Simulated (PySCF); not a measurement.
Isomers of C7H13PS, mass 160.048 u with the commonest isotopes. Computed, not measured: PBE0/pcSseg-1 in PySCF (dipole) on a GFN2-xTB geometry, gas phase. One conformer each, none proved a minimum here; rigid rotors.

Question: Order these by rotational constant B, smallest first.
A. `[CH2:1]=[CH:2][C@@H:3]1[C@H:4]([CH2:5][CH3:6])[CH2:7][P@@H:8]1=[S:9]` with C1–C2–C3–C4 -127°, C3–C4–C5–C6 177°, C2–C3–C4–C5 33°, C3–C4–C7–P8 -21°, C4–C7–P8–S9 142°, C2–C3–P8–C7 99°
B. `[CH3:1][C:2]#[C:3][P:4](=[S:5])([CH2:6][CH3:7])[CH2:8][CH3:9]` with C3–P4–C6–C7 51°, C3–P4–C8–C9 72°
C. `[CH3:1][P:2](=[S:3])([CH:4]1[CH2:5][CH2:6]1)[CH:7]1[CH2:8][CH2:9]1` with C1–P2–C4–C5 -94°, C1–P2–C7–C8 86°

Answer: A (783.4 MHz), B (831.0 MHz), C (939.6 MHz).

Question: Order these by out-of-plane moment Σ m c² = (Ia + Ib − Ic)/2, largest first.
A. `[CH2:1]=[CH:2][C@@H:3]1[C@H:4]([CH2:5][CH3:6])[CH2:7][P@@H:8]1=[S:9]` with C1–C2–C3–C4 -127°, C3–C4–C5–C6 177°, C2–C3–C4–C5 33°, C3–C4–C7–P8 -21°, C4–C7–P8–S9 142°, C2–C3–P8–C7 99°
B. `[CH3:1][C:2]#[C:3][P:4](=[S:5])([CH2:6][CH3:7])[CH2:8][CH3:9]` with C3–P4–C6–C7 51°, C3–P4–C8–C9 72°
C. `C1C2CCP(CC2)(C1)=S`
D. `[CH3:1][P:2](=[S:3])([CH:4]1[CH2:5][CH2:6]1)[CH:7]1[CH2:8][CH2:9]1` with C1–P2–C4–C5 -94°, C1–P2–C7–C8 86°

Answer: B (179.40 u·Å²), D (144.18 u·Å²), C (116.46 u·Å²), A (44.72 u·Å²).

Question: Order these by rotational constant C, largest first.
A. `[CH3:1][P:2](=[S:3])([CH:4]1[CH2:5][CH2:6]1)[CH:7]1[CH2:8][CH2:9]1` with C1–P2–C4–C5 -94°, C1–P2–C7–C8 86°
B. `[CH3:1][C:2]#[C:3][P:4](=[S:5])([CH2:6][CH3:7])[CH2:8][CH3:9]` with C3–P4–C6–C7 51°, C3–P4–C8–C9 72°
C. `[CH2:1]=[CH:2][C@@H:3]1[C@H:4]([CH2:5][CH3:6])[CH2:7][P@@H:8]1=[S:9]` with C1–C2–C3–C4 -127°, C3–C4–C5–C6 177°, C2–C3–C4–C5 33°, C3–C4–C7–P8 -21°, C4–C7–P8–S9 142°, C2–C3–P8–C7 99°
D. `S=P12CCC(CC1)CC2`

Answer: D (934.0 MHz), A (888.0 MHz), B (726.0 MHz), C (592.2 MHz).

```json
{"SMILES": "C=C[C@@H]1[C@H](CC)C[P@@H]1=S", "point group": "C1", "Ia (u·Å²)": "297.81", "Ib (u·Å²)": "645.08", "Ic (u·Å²)": "853.45", "κ": "-0.65", "μa (D)": "4.47", "μb (D)": "0.21", "μc (D)": "1.44"}
{"SMILES": "CP(=S)(C1CC1)C1CC1", "point group": "near Cs", "Ia (u·Å²)": "319.64", "Ib (u·Å²)": "537.84", "Ic (u·Å²)": "569.14", "κ": "-0.85", "μa (D)": "0.02", "μb (D)": "2.57", "μc (D)": "3.50"}
{"SMILES": "CC#CP(=S)(CC)CC", "point group": "C1", "Ia (u·Å²)": "446.81", "Ib (u·Å²)": "608.14", "Ic (u·Å²)": "696.16", "κ": "-0.48", "μa (D)": "3.31", "μb (D)": "2.63", "μc (D)": "2.88"}
{"SMILES": "S=P12CCC(CC1)CC2", "point group": "C3", "Ia (u·Å²)": "233.05", "Ib (u·Å²)": "540.95", "Ic (u·Å²)": "541.08", "κ": "-1.00", "μa (D)": "5.44", "μb (D)": "0.00", "μc (D)": "0.00"}
```

Time and hardware: 4 timed runs behind this (PBE0/pcSseg-1 NMR shielding; inputs of 22 atoms) took 47 to 60 s of wall time each, on one thread of Arm Neoverse V1 or Arm Neoverse V2 (where recorded). Some hosts were shared with other jobs, which can slow a run.
